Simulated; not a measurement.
Task: Mc, configuration [Rn] 5f14 6d10 7p3 7d2 (a chosen configuration; the ground configuration is not known). Method: non-relativistic Kohn-Sham, SCAN, spin-polarised, spherical densities, point nucleus; open shells are filled with parallel spins first (spin-orbit coupling, left out, can overturn this in heavy ions); meta-GGA in the generalised Kohn-Sham scheme; relativity is left out, which matters for an element this heavy; computed with a radial shooting solver on a logarithmic mesh with Libxc functionals. Some entries of the table are withheld. Estimate them.

orbital  occ.  eigenvalue (eV)  r(max) (bohr)
1s up       1        -159799.3       0.008725
1s down     1        -159799.3       0.008725
2s up       1        -29049.54        0.04689
2s down     1        -29049.53        0.04689
2p up       3        -28304.38        0.03623
2p down     3        -28304.36        0.03623
3s up       1        -7928.373         0.1250
3s down     1        -7928.334         0.1250
3p up       3        -7542.906         0.1166
3p down     3        -7542.861         0.1166
3d up       5        -6822.990        0.09026
3d down     5        -6822.950        0.09026
4s up       1        -2296.374         0.2648
4s down     1        -2296.353         0.2648
4p up       3        -2103.799         0.2602
4p down     3        -2103.770         0.2603
4d up       5        -1742.756         0.2464
4d down     5        -1742.719         0.2464
4f up       7        -1236.699         0.2013
4f down     7        -1236.660         0.2013
5s up       1        -595.0868         0.5154
5s down     1        -595.0694         0.5154
5p up       3        -508.8843         0.5223
5p down     3        -508.8612         0.5223
5d up       5        -352.0318         0.5360
5d down     5        -351.9901         0.5360
5f up       7        -149.7913         0.5610
5f down     7        -149.7024         0.5610
6s up       1        -114.0195          1.023
6s down     1        -113.9640          1.023
6p up       3         -83.9949          1.077
6p down     3         -83.9427          1.079
6d up       5         -35.2373            (1)
6d down     5         -34.8496            (2)
7p up       3          -9.1236          2.662
7d up       2          -1.4626          4.095

Result: 
(1) 6d up r(max) (bohr): 1.231
(2) 6d down r(max) (bohr): 1.231

Cost: the calculation behind this needed 0.27 s of wall time on one thread of AMD EPYC 7R43. The host was shared, so the time is rough.
